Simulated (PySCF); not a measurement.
Results of a calculation; reference values are marked as such.
# Al2SiAs2H9

The system: Al2SiAs2H9, a small molecule (built as: end group SiH2); neutral, doublet. The structure, one conformer, was relaxed in the gas phase by PBE0-D3(BJ)/def2-SVP. No frequency run checks that it is a minimum.

SMILES: [SiH2][AlH-]1[AsH2+][AlH2-][AsH2+]1

```xyz
14

As   -1.108    1.348    0.575
Al   -1.438   -1.040    1.385
As   -0.371   -1.603   -0.855
Al    0.464    0.738   -1.305
Si    2.539    0.673   -0.060
H    -0.564    2.351    1.556
H    -2.386    2.044    0.179
H    -0.407   -1.344    2.556
H    -2.980   -1.429    1.387
H     0.686   -2.674   -0.881
H    -1.338   -2.173   -1.861
H     0.134    1.340   -2.739
H     3.064    1.909    0.607
H     3.698   -0.153   -0.530
```
Atoms count from 1 in this order.

EPR values by unrestricted B3LYP, IGLO-III on Al Si, def2-TZVP-core on As, pcH-1 on H (-core: s and p functions uncontracted, three tight s functions added).

Task: Predict g and the largest hyperfine couplings. Where does the spin sit?

Result: g = 2.0019, 2.0041, 2.0073. The spin sits on Si5 (99 %, bonded to 1 Al + 2 H) by Mulliken populations.
```csv
atom,isotope,isotropic (MHz),"dipolar, principal values (MHz)"
Si5,29Si,-222.8,"-168.4, 83.4, 85.0"
H12,1H,61.7,"-1.6, -0.8, 2.5"
H14,1H,-17.2,"-10.6, 2.3, 8.2"
H13,1H,-17.1,"-10.6, 2.4, 8.2"
As3,75As,15.0,"-1.2, 0.2, 1.0"
Al4,27Al,-2.6,"-5.4, -2.1, 7.5"
```

Task: How do the isotropic couplings move with BHandHLYP?

Result: Si5 -222.8 to -253.2 MHz, H12 61.7 to 59.0 MHz, H14 -17.2 to -18.0 MHz, H13 -17.1 to -17.9 MHz.

Hyperfine couplings lack scalar relativity, which matters from Cu on.

Cost: of two timed runs behind this (inputs of 14 atoms), the shorter took 4.5 min of wall time and the longer 5 min, on one thread of Intel Xeon 6975P-C. The hosts were shared, so the times are rough.
